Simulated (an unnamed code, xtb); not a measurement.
# C4H9GaO2: which of two structures lies lower

Structure X is a singlet given by its coordinates and structure Y is a singlet given by its coordinates. Both are isolated molecules in the gas phase, relaxed with r2SCAN-D4/def2-SVP.

X (Å):

```xyz
16

C     1.1459   -1.4098   -1.7850
C     1.0039    0.5319    2.2767
C     2.1881    1.8063   -0.8681
C     0.9102    1.9396   -1.5701
Ga    1.3320    0.4185    0.3601
O     1.1452   -1.1970   -0.4075
O    -0.1248    1.6212   -0.9674
H     1.6660   -0.6095   -2.3602
H     0.1163   -1.4767   -2.1904
H     1.6615   -2.3582   -2.0278
H     0.8996    1.5735    2.6143
H     1.8360    0.0682    2.8299
H     0.0832   -0.0174    2.5243
H     3.0794    1.7052   -1.5020
H     2.3195    2.6683   -0.1885
H     0.8367    2.2703   -2.6336
```

Close contacts (Å): C1–O6 1.39, C2–Ga5 1.95, C3–C4 1.46, C3–Ga5 2.04, C4–Ga5 2.49, C4–O7 1.24, Ga5–O6 1.80, Ga5–O7 2.31, C1–H8 1.11, C1–H9 1.11, C1–H10 1.11, C2–H11 1.10, C2–H12 1.10, C2–H13 1.10, C3–H14 1.10, C3–H15 1.11, C4–H16 1.12.

Y (Å):

```json
{"atom": "C", "x (Å)": "-1.2735", "y (Å)": "1.3018", "z (Å)": "2.6830"}
{"atom": "C", "x (Å)": "-0.8790", "y (Å)": "-0.4482", "z (Å)": "-0.5281"}
{"atom": "C", "x (Å)": "-0.6538", "y (Å)": "3.0485", "z (Å)": "-1.3452"}
{"atom": "C", "x (Å)": "0.7938", "y (Å)": "2.8262", "z (Å)": "-1.4578"}
{"atom": "Ga", "x (Å)": "-0.8312", "y (Å)": "1.4633", "z (Å)": "-0.1149"}
{"atom": "O", "x (Å)": "-1.2193", "y (Å)": "2.0892", "z (Å)": "1.5263"}
{"atom": "O", "x (Å)": "1.3431", "y (Å)": "2.1065", "z (Å)": "-0.6166"}
{"atom": "H", "x (Å)": "-2.1124", "y (Å)": "1.6283", "z (Å)": "3.3261"}
{"atom": "H", "x (Å)": "-1.4227", "y (Å)": "0.2207", "z (Å)": "2.4786"}
{"atom": "H", "x (Å)": "-0.3460", "y (Å)": "1.3959", "z (Å)": "3.2820"}
{"atom": "H", "x (Å)": "-0.3019", "y (Å)": "-1.0173", "z (Å)": "0.2169"}
{"atom": "H", "x (Å)": "-0.4537", "y (Å)": "-0.6472", "z (Å)": "-1.5231"}
{"atom": "H", "x (Å)": "-1.9154", "y (Å)": "-0.8210", "z (Å)": "-0.5137"}
{"atom": "H", "x (Å)": "-1.1749", "y (Å)": "3.2634", "z (Å)": "-2.2884"}
{"atom": "H", "x (Å)": "-0.8281", "y (Å)": "3.8846", "z (Å)": "-0.6410"}
{"atom": "H", "x (Å)": "1.4080", "y (Å)": "3.2520", "z (Å)": "-2.2876"}
```

Close contacts (Å): C1–O6 1.40, C2–Ga5 1.96, C3–C4 1.47, C3–Ga5 2.01, C4–Ga5 2.51, C4–O7 1.24, Ga5–O6 1.80, Ga5–O7 2.32, C1–H8 1.11, C1–H9 1.11, C1–H10 1.11, C2–H11 1.10, C2–H12 1.10, C2–H13 1.10, C3–H14 1.10, C3–H15 1.11, C4–H16 1.12.

Q: Estimate which is lower in electronic energy at CCSD(T)/def2-SVP + ΔMP2/def2-TZVPP, and by roughly how much.

A: CCSD(T)/def2-SVP + ΔMP2/def2-TZVPP gives E(Y) − E(X) = −0.61 kcal/mol, slightly favouring structure Y, which is too small a margin to settle the true order.

Level by level:

```tsv
level	geometry	E(Y) − E(X) (kcal/mol)	departure from the last row (kcal/mol)	job, with rough time for the two
r2SCAN-D4/def2-SVP	r2SCAN-D4/def2-SVP	−0.35	+0.26	optimisation, 7.4 min
HF/def2-SVP	r2SCAN-D4/def2-SVP	−1.82	−1.21	part of the CCSD(T) run
MP2/def2-SVP	r2SCAN-D4/def2-SVP	−1.06	−0.46	part of the CCSD(T) run
CCSD(T)/def2-SVP	r2SCAN-D4/def2-SVP	−1.07	−0.46	single point
CCSD(T)/def2-SVP + ΔMP2/def2-TZVPP	r2SCAN-D4/def2-SVP	−0.61		single point, 8.5 min
```

The largest departure from CCSD(T)/def2-SVP + ΔMP2/def2-TZVPP is that of HF/def2-SVP, 1.21 kcal/mol. No reliable frequencies are at hand for X or Y, so they aren't confirmed as minima. Levels run at GFN2-xTB geometries aren't shown. The last row adds to CCSD(T) the change of the MP2 difference between the two basis sets, here +0.46 kcal/mol.

The correlated steps freeze 15 core orbitals; the filled d shell of Ga is correlated, in a basis made for valence electrons. Codes used: unnamed code, xtb 6.7.1; the last row on 2 threads of Intel(R) Xeon(R) Processor @ 2.50GHz (Skylake/Cascade Lake) on a shared host.

Wall-clock times with 16 atoms in the input: unnamed code (9 runs), 1.7 s to 7 min each. They ran on 2 threads of Intel Xeon at 2.5 GHz (Skylake/Cascade Lake). The machines were shared, so the times are rough. The unnamed code was a development build.
